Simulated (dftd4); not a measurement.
C$_{7}$H$_{15}$, charge +1, singlet, at a GFN2-xTB geometry (a state made from the parent by changing its charge); D4 for hf in dftd4.

Input for dftd4:
```
$ dftd4 mol.xyz --func hf --charge 1 --json dftd4.json --noedisp --property

# file mol.xyz
22

C      2.93156522    -0.83185398     1.01251503
C      2.26884879    -0.23197949    -0.22489469
C      1.25953278     0.76974812     0.00572995
C      0.10591442     0.97337014    -0.80886193
C     -0.86202049     0.07167935     0.05920992
C     -2.28172790     0.22066413    -0.50761965
C     -3.22209799    -0.67730605     0.28378155
H      2.23150466    -1.48014098     1.53368996
H      3.26479907    -0.05936472     1.70019209
H      3.79191162    -1.42769989     0.72414742
H      1.95620691    -0.99491178    -0.94376323
H      3.04338467     0.36171671    -0.75153622
H      1.35630032     1.36849555     0.90753640
H     -0.28779027     1.98725508    -0.80767628
H      0.16535363     0.56456679    -1.81506205
H     -0.86628763     0.38496040     1.10352167
H     -0.55349450    -0.97140043     0.00011014
H     -2.60603454     1.25815471    -0.42992019
H     -2.28933410    -0.06544629    -1.55940417
H     -3.25016264    -0.39503852     1.33289034
H     -4.22584045    -0.57545062    -0.12235013
H     -2.93060553    -1.72162958     0.20846343
```

The log (banner, timings and long lists left out):

```
                    ____  _____ _____     ____  _  _
      -------------|  _ \|  ___|_   _|---|  _ \| || |------------
     |             | | | | |_    | | ___ | | | | || |_           |
     |             | |_| |  _|   | ||___|| |_| |__   _|          |
     |             |____/|_|     |_|     |____/   |_|            |
     |             ===================================           |
     |            E. Caldeweyher, S. Ehlert & S. Grimme          |
     |          Mulliken Center for Theoretical Chemistry        |
     |                    University of Bonn                     |
      -----------------------------------------------------------

Rational (Becke-Johnson) damping: hf-D4-ATM
---------------------
  s6         1.0000
  s8         1.6168
  s9         1.0000
  a1         0.4496
  a2         3.3574
 alp        16.0000
--------------------

Atomic data, radii in Ångström:
------------------------------------------------------
   Z          R(cov)      r4/r2   hardness         EN
------------------------------------------------------
   6 C        1.0000     1.6431     0.4220     2.5500
   1 H        0.4267     1.0622     0.4726     2.2000
------------------------------------------------------

Atomic reference systems (in atomic units):
----------------------------------------------------------------------------
   Z        #      CN     q+Z       C6(AA)   #      CN     q+Z       C6(AA)
----------------------------------------------------------------------------
   6 C      1  0.0000  6.0000      49.3833   2  0.9189  5.8288      52.1688
            3  1.9079  5.8579      35.6972   4  2.8312  5.7775      35.8445
            5  3.7487  5.7435      28.6317   6  2.9183  5.8956      32.2504
            7  0.8556  6.2103      25.6194
   1 H      1  0.0000  1.0000       7.6362   2  0.8942  1.0000       3.0374
----------------------------------------------------------------------------

Atomic properties (in atomic units):
----------------------------------------------------------------------------
     #    Z              CN          q      C6(AA)        C8(AA)   alpha(0)
----------------------------------------------------------------------------
     1    6 C        3.7524    -0.1928     27.2275      787.4678     7.5302
     2    6 C        3.8021    -0.1263     25.6497      741.8346     7.2986
     3    6 C        2.9918    -0.1280     32.9087      951.7777     9.3810
     4    6 C        3.8018    -0.1251     25.6220      741.0325     7.2947
     5    6 C        3.9009    -0.1397     25.8920      748.8424     7.3231
     6    6 C        3.8013    -0.1493     26.1621      756.6546     7.3712
     7    6 C        3.7548    -0.1939     27.2496      788.1058     7.5326
     8    1 H        0.9249     0.1355      1.4939       18.0592     1.9114
     9    1 H        0.9249     0.1400      1.4610       17.6610     1.8902
    10    1 H        0.9250     0.1434      1.4368       17.3688     1.8745
    11    1 H        0.9240     0.1321      1.5194       18.3675     1.9277
    12    1 H        0.9218     0.1433      1.4382       17.3849     1.8755
    13    1 H        0.9249     0.1444      1.4299       17.2856     1.8700
    14    1 H        0.9248     0.1367      1.4849       17.9494     1.9056
    15    1 H        0.9248     0.1336      1.5080       18.2291     1.9204
    16    1 H        0.9245     0.1283      1.5477       18.7093     1.9455
    17    1 H        0.9246     0.1259      1.5669       18.9410     1.9575
    18    1 H        0.9246     0.1366      1.4856       17.9585     1.9061
    19    1 H        0.9245     0.1358      1.4919       18.0350     1.9101
    20    1 H        0.9249     0.1379      1.4764       17.8472     1.9001
    21    1 H        0.9248     0.1449      1.4264       17.2428     1.8677
    22    1 H        0.9249     0.1367      1.4849       17.9499     1.9056
----------------------------------------------------------------------------

Molecular properties (in atomic units):
----------------------------------------
 molecular C6                2992.7342
 molecular C8               67361.1331
----------------------------------------

Dispersion energy:      -5.3447605250993E-02 Eh

[Info] JSON dump of results written to 'dftd4.json'
```
